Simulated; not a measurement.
Reactions of C3H8SSi (`CC1C[SiH2]S1`).

Program: an electronic-structure code. Geometries: PBE0-D4/def2-TZVP. ΔE: electronic, gas phase. CCSD(T)/CBS is the MP2 limit (def2-TZVPP, def2-QZVPP) plus CCSD(T) − MP2 in def2-TZVPP, frozen cores. This one scheme is used for every species. DFT in def2-TZVPP. Triplets are unrestricted, without spin–orbit coupling. For Ga, Se outer-core shells are correlated without core-valence functions, which leaves a few kJ/mol of doubt a bond. Scalar relativity is left out up to krypton. Each species was taken in one conformer, which may not be the lowest.

```tsv
reaction	CCSD(T)/CBS(def2) (kJ/mol)
`CC1C[SiH2]S1` → `C1CS[SiH2]1` + `[CH2]` (triplet)	?
`CC1C[SiH2]S1` + `C[O][GaH2]` → `CC[O][GaH2]` + `C1CS[SiH2]1`	6
`CC1C[SiH2]S1` → `C1CSC[SiH2]1`	22
`CC1C[SiH2]S1` → `C=CS[SiH2]C`	25
`CC1C[SiH2]S1` + H–F → `FC1C[SiH2]S1` + CH₄	36
`CC1C[SiH2]S1` → `C=CCS[SiH3]`	?
`CC1C[SiH2]S1` → `C[SiH2]C(C)=S`	72
`CC1C[SiH2]S1` → `C[SiH2]CC=S`	70
`CC1C[SiH2]S1` + `CC[Se][SiH3]` → `CC[Se][SiH2]C` + `C1CS[SiH2]1`	-32
`CC1C[SiH2]S1` → `C=C(C)S[SiH3]`	?
```

**Question.** Fill in the missing values. (Estimate.)

**Answer.** Computed: `CC1C[SiH2]S1` → `C1CS[SiH2]1` + `[CH2]` (triplet): +449.5 kJ/mol; `CC1C[SiH2]S1` → `C=CCS[SiH3]`: +67.2 kJ/mol; `CC1C[SiH2]S1` → `C=C(C)S[SiH3]`: +56.9 kJ/mol.

Largest T1 diagnostic: 0.015, for `C[O][GaH2]`.

Wall-clock times of runs on species here (2 to 15 atoms): PBE0-D4/def2-TZVPP single point (16 runs), 0.15 to 8.5 s each on 2 to 4 threads, plus one NVIDIA H100 GPU for one of the runs; PBE0-D4/def2-TZVP vibrational analysis (12 runs), 1.2 s to 4.2 min each on 2 to 4 threads. They ran on various AMD EPYC and Arm Neoverse processors (where recorded). Some hosts and some GPUs were shared, and the program was a development build.
